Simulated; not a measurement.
Results of a calculation; reference values are marked as such.
Neutral oganesson, configuration [Rn] 5f14 6d10 7s2 7p5 6f1 (a chosen configuration; the ground configuration is not known). Code: a radial shooting solver on a logarithmic mesh with Libxc functionals. Model: scalar-relativistic Kohn-Sham, PBEsol, spin-polarised, spherical densities, finite nucleus; open shells are filled with parallel spins first (spin-orbit coupling, left out, can overturn this in heavy ions); Fermi nuclear charge, rms radius 6.14 fm (estimated from 0.836 A^(1/3) + 0.57 fm).

Unscreened Slater integrals over Kohn-Sham orbitals (cm^-1). They are taken over the spin-up orbitals. Empty in this configuration: 7d.

| integral | value |
|---|---|
| F0(6f,6f) | 12037 |
| F2(6f,6f) | 7000.8 |
| F4(6f,6f) | 4789.7 |
| F6(6f,6f) | 3590.8 |
| F0(6f,7p) | 14836 |
| F2(6f,7p) | 817.23 |
| G2(6f,7p) | 140.45 |
| G4(6f,7p) | 90.694 |
| F0(6f,7s) | 14857 |
| G3(6f,7s) | 56.846 |
| F0(6f,6d) | 14865 |
| F2(6f,6d) | 254.77 |
| F4(6f,6d) | 41.477 |
| G1(6f,6d) | 49.597 |
| G3(6f,6d) | 29.722 |
| G5(6f,6d) | 20.888 |
| F0(6f,7d) | 14688 |
| F2(6f,7d) | 2668.8 |
| F4(6f,7d) | 1054.6 |
| G1(6f,7d) | 1491.8 |
| G3(6f,7d) | 828.66 |
| G5(6f,7d) | 560.95 |
| F0(7p,7p) | 77666 |
| F2(7p,7p) | 42716 |
| F0(7p,7s) | 88808 |
| G1(7p,7s) | 43096 |
| F0(7p,6d) | 94127 |
| F2(7p,6d) | 33262 |
| G1(7p,6d) | 12853 |
| G3(7p,6d) | 10924 |
| F0(7p,7d) | 48744 |
| F2(7p,7d) | 18999 |
| G1(7p,7d) | 16572 |
| G3(7p,7d) | 10487 |
| F0(7s,7s) | 110890 |
| F0(7s,6d) | 124760 |
| G2(7s,6d) | 40950 |
| F0(7s,7d) | 50604 |
| G2(7s,7d) | 3365.2 |
| F0(6d,6d) | 152190 |
| F2(6d,6d) | 82266 |
| F4(6d,6d) | 56071 |
| F0(6d,7d) | 51556 |
| F2(6d,7d) | 8561.7 |
| F4(6d,7d) | 3219.7 |
| G0(6d,7d) | 1295.1 |
| G2(6d,7d) | 1719.5 |
| G4(6d,7d) | 1458.8 |
| F0(7d,7d) | 38876 |
| F2(7d,7d) | 19822 |
| F4(7d,7d) | 12878 |

Derived for the open shells (J is the average intra-shell exchange parameter used in DFT+U). 7p: J = F2/5 = 8543 cm^-1. 6f: F4/F2 = 0.684, F6/F2 = 0.513, J = (286 F2 + 195 F4 + 250 F6)/6435 = 595.8 cm^-1.

The calculation behind this took 0.58 s of wall time on one thread of Arm Neoverse V2. The host was shared with other jobs.
